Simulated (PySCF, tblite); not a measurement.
Isomers of C10H9FO, one GFN2-xTB conformer each. Single-point energies are computed at PBE0/pcSseg-1 (PySCF, gas phase, no added dispersion term), electronic only.

```json
{"SMILES": "O=C(F)[C@@H]1C[C@@H]1c1ccccc1", "GFN2-xTB relative energy (kcal/mol)": "0.0"}
{"SMILES": "C=Cc1c(C)cccc1C(=O)F", "GFN2-xTB relative energy (kcal/mol)": "3.3"}
{"SMILES": "C=C(/C=C/C=C\\F)c1ccco1", "GFN2-xTB relative energy (kcal/mol)": "34.5"}
{"SMILES": "C/C=C(\\C(=O)F)c1ccccc1", "GFN2-xTB relative energy (kcal/mol)": "2.1"}
```

Conformers: `[O:1]=[C:2]([F:3])[C@@H:4]1[CH2:5][C@@H:6]1[c:7]1[cH:8][cH:9][cH:10][cH:11][cH:12]1` with O1–C2–C4–C5 20°, C5–C6–C7–C8 -3°; `[CH2:1]=[CH:2][c:3]1[c:4]([CH3:5])[cH:6][cH:7][cH:8][c:9]1[C:10](=[O:11])[F:12]` with C1–C2–C3–C4 119°, C8–C9–C10–O11 151°; `[CH2:1]=[C:2](/[CH:3]=[CH:4]/[CH:5]=[CH:6]\[F:7])[c:8]1[cH:9][cH:10][cH:11][o:12]1` with C1–C2–C3–C4 158°, C3–C4–C5–C6 179°, C1–C2–C8–C9 150°; `[CH3:1]/[CH:2]=[C:3](\[C:4](=[O:5])[F:6])[c:7]1[cH:8][cH:9][cH:10][cH:11][cH:12]1` with C2–C3–C4–O5 17°, C2–C3–C7–C8 47°.

Problem. What does PBE0/pcSseg-1 give for the same structures?

Solution. 
```json
{"SMILES": "C/C=C(\\C(=O)F)c1ccccc1", "PBE0/pcSseg-1 E (Eh)": "-560.84988", "PBE0/pcSseg-1 (kcal/mol)": "0.0", "GFN2-xTB (kcal/mol)": "2.1", "point group": "C1"}
{"SMILES": "O=C(F)[C@@H]1C[C@@H]1c1ccccc1", "PBE0/pcSseg-1 E (Eh)": "-560.84401", "PBE0/pcSseg-1 (kcal/mol)": "3.7", "GFN2-xTB (kcal/mol)": "0.0", "point group": "C1"}
{"SMILES": "C=Cc1c(C)cccc1C(=O)F", "PBE0/pcSseg-1 E (Eh)": "-560.84363", "PBE0/pcSseg-1 (kcal/mol)": "3.9", "GFN2-xTB (kcal/mol)": "3.3", "point group": "C1"}
{"SMILES": "C=C(/C=C/C=C\\F)c1ccco1", "PBE0/pcSseg-1 E (Eh)": "-560.76671", "PBE0/pcSseg-1 (kcal/mol)": "52.2", "GFN2-xTB (kcal/mol)": "34.5", "point group": "C1"}
```

GFN2-xTB puts O=C(F)[C@@H]1C[C@@H]1c1ccccc1 lowest instead; measured from each level's own lowest isomer, the values differ by up to 17.7 kcal/mol (C=C(/C=C/C=C\F)c1ccco1: 34.5 against 52.2). As drawn, the lowest has a C=O bond, which the highest lacks. Neighbours under 2.5 kcal/mol apart (O=C(F)[C@@H]1C[C@@H]1c1ccccc1 and C=Cc1c(C)cccc1C(=O)F) can change places with a better method, another conformer or zero-point energy.

Problem. Which frontier levels, dipoles and rotational constants go with these structures?

Solution. 
```tsv
SMILES	HOMO (eV, PBE0/pcSseg-1)	LUMO (eV)	dipole (D)	A, B, C (MHz)
C/C=C(\C(=O)F)c1ccccc1	-7.15	-1.87	3.43	1789, 637.9, 515.6
O=C(F)[C@@H]1C[C@@H]1c1ccccc1	-7.13	-0.70	3.20	1690, 641.1, 602.5
C=Cc1c(C)cccc1C(=O)F	-7.25	-1.81	4.04	1367, 875.6, 564.9
C=C(/C=C/C=C\F)c1ccco1	-6.02	-1.49	1.06	1551, 509.6, 398.2
```

Problem. What happens when harmonic zero-point energies from GFN2-xTB frequencies are added?

Solution. 
| SMILES | ZPE (kcal/mol) | electronic (kcal/mol) | with ZPE (kcal/mol) |
| --- | --- | --- | --- |
| C/C=C(\C(=O)F)c1ccccc1 | 99.4 | 0.0 | 0.0 |
| O=C(F)[C@@H]1C[C@@H]1c1ccccc1 | 100.6 | 3.7 | 4.9 |
| C=Cc1c(C)cccc1C(=O)F | 99.1 | 3.9 | 3.6 |
| C=C(/C=C/C=C\F)c1ccco1 | 98.8 | 52.2 | 51.5 |

The zero-point energies span 1.8 kcal/mol. The lowest isomer stays, but the order above it changes.

Wall time of the runs with 21 atoms in the input, where recorded: PBE0/pcSseg-1 NMR shielding in PySCF (4 runs), 55 to 74 s each. They ran on one thread of Arm Neoverse V1 or Arm Neoverse V2 (where recorded). Each time covers all that its run computed. Some hosts were shared with other jobs, which can slow a run.
